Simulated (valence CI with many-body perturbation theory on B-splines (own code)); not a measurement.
# Forbidden lines of Th LXXXVI

Calculated by valence CI with perturbative core correlation (CI+MBPT): three valence electrons over a frozen Dirac-Fock core [He], a basis of 11 s, 11 p, 10 d, 8 f, 5 g, 2 h functions for each j, with the one-electron correlation potential Σ1 (screened to all orders), the two-electron term Σ2, the three-electron term Σ3, Breit, model QED; selected single and double excitations, second order for the rest, scaled by the run's own slope (own B-spline code, finite nucleus).

No measured spectrum was set against this ion. As an estimate, large intervals hold to a few tenths of a per cent, small ones and those within an open d or f shell to about a per cent.

Lines 51 to 84 of 84 in falling wavelength, among levels below 26590 eV, chosen from the decays that carry over 1 % of a level's rate. Wavelengths and rates use the calculated energies. Electric multipoles are in the length gauge, E1 and E2 with the static RPA response of the core. Weak lines are less certain than strong ones. Lines between different terms over intervals too small for the method are left out, as are lines whose strength nearly cancels. The highest levels of a list are the least certain.

Levels are named by their leading jj configuration (3d3/2^4 stands for four electrons in 3d with j = 3/2), which in mixed levels can hold well under half, so a name can repeat and another be missing. Letters in brackets count levels of one name in rising energy.

```tsv
λ vac (nm)	Upper	Lower	Type	A (s⁻¹)	Branch %
0.06553	(2s 2p1/2 3d5/2) J=3/2	(2s^2 2p1/2) J=1/2	E2	4.95e+13	1.5
0.06552	(2s 2p1/2 3d5/2) J=5/2 [b]	(2s^2 2p1/2) J=1/2	E2	4.23e+13	1.2
0.06550	(2p1/2^2 3d5/2) J=5/2	(2s 2p1/2^2) J=1/2	E2	3.98e+13	1.1
0.06545	(2p1/2 2p3/2 3d5/2) J=7/2 [a]	(2s 2p1/2 2p3/2) J=5/2	E2	2.38e+12	1.4
0.06543	(2s 2p3/2 3d5/2) J=1/2	(2s^2 2p3/2) J=3/2	E2	3.74e+13	1.2
0.06539	(2p1/2 2p3/2 3d5/2) J=9/2	(2s 2p1/2 2p3/2) J=5/2	E2	4.27e+13	42.2
0.06530	(2p1/2 2p3/2 3d5/2) J=7/2 [a]	(2s 2p1/2 2p3/2) J=3/2 [a]	E2	3.87e+13	22.6
0.06523	(2s 2p3/2 3d5/2) J=7/2 [b]	(2s^2 2p3/2) J=3/2	E2	3.08e+13	2.9
0.06278	(2s^2 4p3/2) J=3/2	(2s^2 2p3/2) J=3/2	E2	1.88e+12	1.3
0.06254	(2p1/2^2 4f7/2) J=7/2	(2p1/2^2 2p3/2) J=3/2	E2	2.28e+13	2.9
0.06253	(2s 2p1/2 4f7/2) J=7/2 [b]	(2s 2p1/2 2p3/2) J=3/2 [b]	E2	1.35e+13	1.7
0.06252	(2s 2p1/2 4f7/2) J=5/2	(2s 2p1/2 2p3/2) J=1/2	E2	1.59e+13	2.0
0.06221	(2s 2p1/2 4f7/2) J=9/2	(2s 2p1/2 2p3/2) J=5/2	E2	2.18e+13	2.8
0.06220	(2s 2p1/2 4f7/2) J=7/2 [a]	(2s 2p1/2 2p3/2) J=3/2 [a]	E2	1.60e+13	2.0
0.06211	(2s^2 4f7/2) J=7/2	(2s^2 2p3/2) J=3/2	E2	2.20e+13	2.8
0.05611	(2p1/2^2 5f7/2) J=7/2	(2p1/2^2 2p3/2) J=3/2	E2	1.55e+13	3.8
0.05610	(2s 2p1/2 5f7/2) J=7/2 [b]	(2s 2p1/2 2p3/2) J=3/2 [b]	E2	8.90e+12	2.2
0.05610	(2s 2p1/2 5f7/2) J=5/2	(2s 2p1/2 2p3/2) J=1/2	E2	1.05e+13	2.6
0.05585	(2s 2p1/2 5f7/2) J=9/2	(2s 2p1/2 2p3/2) J=5/2	E2	1.54e+13	3.8
0.05584	(2s 2p1/2 5f7/2) J=7/2 [a]	(2s 2p1/2 2p3/2) J=3/2 [a]	E2	1.15e+13	2.8
0.05577	(2s^2 5f7/2) J=7/2	(2s^2 2p3/2) J=3/2	E2	1.55e+13	3.8
0.05316	(2s 2p1/2 4p3/2) J=5/2	(2s 2p1/2^2) J=1/2	E2	2.32e+12	1.6
0.05294	(2s^2 4p3/2) J=3/2	(2s^2 2p1/2) J=1/2	E2	2.86e+12	2.0
0.05290	(2s 2p1/2 4f5/2) J=5/2 [a]	(2s 2p1/2^2) J=1/2	E2	8.94e+12	1.1
0.05281	(2s 2p1/2 4f5/2) J=5/2 [b]	(2s 2p1/2^2) J=1/2	E2	1.29e+13	1.6
0.05281	(2s 2p1/2 4f5/2) J=3/2	(2s 2p1/2^2) J=1/2	E2	2.21e+13	2.7
0.05258	(2s^2 4f5/2) J=5/2	(2s^2 2p1/2) J=1/2	E2	1.75e+13	2.1
0.05224	(2s 2p1/2 4d3/2) J=5/2	(2s^2 2p1/2) J=1/2	E2	5.65e+12	1.0
0.05221	(2p1/2^2 4d3/2) J=3/2	(2s 2p1/2^2) J=1/2	E2	7.96e+12	1.4
0.04818	(2s 2p1/2 5f5/2) J=5/2 [a]	(2s 2p1/2^2) J=1/2	E2	6.42e+12	1.5
0.04810	(2s 2p1/2 5f5/2) J=5/2 [b]	(2s 2p1/2^2) J=1/2	E2	9.07e+12	2.1
0.04810	(2s 2p1/2 5f5/2) J=3/2	(2s 2p1/2^2) J=1/2	E2	1.57e+13	3.6
0.04807	(2s^2 5p3/2) J=3/2	(2s^2 2p1/2) J=1/2	E2	1.45e+12	1.2
0.04792	(2s^2 5f5/2) J=5/2	(2s^2 2p1/2) J=1/2	E2	1.27e+13	2.9
```

The run behind this took 94 s (wall time) on one thread of Arm Neoverse V1. The host was shared with other jobs.
